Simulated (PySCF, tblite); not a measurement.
Isomers of C7H13OP. Method: GFN2-xTB as coded in tblite; computed harmonic values from a numerical Hessian at the method's own geometry, unscaled. Against measured fundamentals such values can be off by several per cent, at times by over 20. Modes of hydrogen on phosphorus can be 10 to 20 % off. One conformer each.

Electronic energies: PBE0/pcSseg-1 single points on the GFN2-xTB geometries (PySCF, gas phase).

```json
{"SMILES": "CCP1CCC(=O)CC1", "electronic energy, lowest = 0 (kcal/mol)": "13.1"}
{"SMILES": "C=C[P@](=O)(CC)C(=C)C", "electronic energy, lowest = 0 (kcal/mol)": "32.5"}
{"SMILES": "CC1=C(C)CP(C)(=O)C1", "electronic energy, lowest = 0 (kcal/mol)": "0.0"}
{"SMILES": "CC(=O)P(C)C1CCC1", "electronic energy, lowest = 0 (kcal/mol)": "37.2"}
{"SMILES": "C=C[P@@](C)(=O)C1CCC1", "electronic energy, lowest = 0 (kcal/mol)": "31.6"}
{"SMILES": "CC(C)C1=CC[P@@H](=O)C1", "electronic energy, lowest = 0 (kcal/mol)": "13.6"}
{"SMILES": "COC1=C(C)P1C(C)C", "electronic energy, lowest = 0 (kcal/mol)": "67.5"}
```

Q: How do GFN2-xTB zero-point energies change the relative energies?

A: 
```
                SMILES  ZPE (kcal/mol)  of it from modes above 1550 cm⁻¹  electronic (kcal/mol)  with ZPE, lowest = 0 (kcal/mol)  lowest mode (cm⁻¹)  rings
   CC1=C(C)CP(C)(=O)C1           114.3                              58.2                    0.0                              0.0                  60      1
        CCP1CCC(=O)CC1           116.2                              57.7                   13.1                             14.9                  52      1
CC(C)C1=CC[P@@H](=O)C1           115.1                              57.2                   13.6                             14.4                  39      1
 C=C[P@@](C)(=O)C1CCC1           114.7                              58.5                   31.6                             31.9                  37      1
 C=C[P@](=O)(CC)C(=C)C           113.0                              61.3                   32.5                             31.2                  29      0
      CC(=O)P(C)C1CCC1           114.8                              58.3                   37.2                             37.7                  30      1
      COC1=C(C)P1C(C)C           113.9                              58.3                   67.5                             67.1                   9      1
```

The zero-point energies span 3.2 kcal/mol, from `C=C[P@](=O)(CC)C(=C)C` to `CCP1CCC(=O)CC1`. The lowest isomer stays, but the order above it changes.

Q: And how do the electronic energies of GFN2-xTB itself compare?

A: `CC1=C(C)CP(C)(=O)C1` 0.0; `CCP1CCC(=O)CC1` 35.4; `CC(C)C1=CC[P@@H](=O)C1` 5.4; `C=C[P@@](C)(=O)C1CCC1` 28.0; `C=C[P@](=O)(CC)C(=C)C` 38.7; `CC(=O)P(C)C1CCC1` 51.7; `COC1=C(C)P1C(C)C` 78.2 kcal/mol, lowest = 0. Against the energies above, taken from the same isomer `CC1=C(C)CP(C)(=O)C1`, the largest difference is 22.3 kcal/mol.

Q: What do entropy and thermal enthalpy add at 298.15 K and 1 bar (rigid rotor, harmonic oscillator, one conformer each)?

A: 
```csv
SMILES,point group,symmetry number,S (cal/(mol K)),H − H(0) (kcal/mol),ZPE + H − H(0) − TS (kcal/mol)
CC1=C(C)CP(C)(=O)C1,Cs,1,103.5,7.72,91.2
CCP1CCC(=O)CC1,C1,1,99.6,7.08,93.6
CC(C)C1=CC[P@@H](=O)C1,C1,1,99.3,7.05,92.5
C=C[P@@](C)(=O)C1CCC1,C1,1,105.1,7.65,91.0
C=C[P@](=O)(CC)C(=C)C,C1,1,111.0,8.46,88.4
CC(=O)P(C)C1CCC1,C1,1,107.8,7.86,90.5
```

Not tabulated: `COC1=C(C)P1C(C)C` (lowest mode only 9 cm⁻¹).

Wall time of the runs with 22 atoms in the input, where recorded: PBE0/pcSseg-1 NMR shielding in PySCF (7 runs), 45 s to 2.3 min each. They ran on one thread of Arm Neoverse V1 or Intel Xeon at 2.5 GHz (where recorded). The times give a sense of scale. Some hosts were shared with other jobs, which can slow a run.
